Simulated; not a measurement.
Question: Coulomb parameter of the 5f shell of the fermium ion Fm2+ in the model configuration [Rn] 5f10.5 7s1.5, as a second difference U = [E(n + 0.5) + E(n - 0.5) - 2 E(n)] / (0.5)^2 with all orbitals relaxed. "Bare": the charge of the atom changes with n. "Screened": the 7s shell takes up the change at fixed total charge, which measures U(5f,5f) + U(7s,7s) - 2 U(5f,7s). Calculated with a radial shooting solver on a logarithmic mesh with Libxc functionals: scalar-relativistic Kohn-Sham, PBE, spin-unpolarised, spherical densities, finite nucleus; Fermi nuclear charge, rms radius 5.89 fm (estimated from 0.836 A^(1/3) + 0.57 fm). Estimate both.

Answer: U(bare) = 15.369 eV, U(screened by 7s) = 4.934 eV, against the Slater integral F0(5f,5f) = 23.647 eV with frozen orbitals.

Timing: 5 timed runs behind this took 0.19 to 0.2 s of wall time each (median 0.2 s), on one thread (processor not recorded).
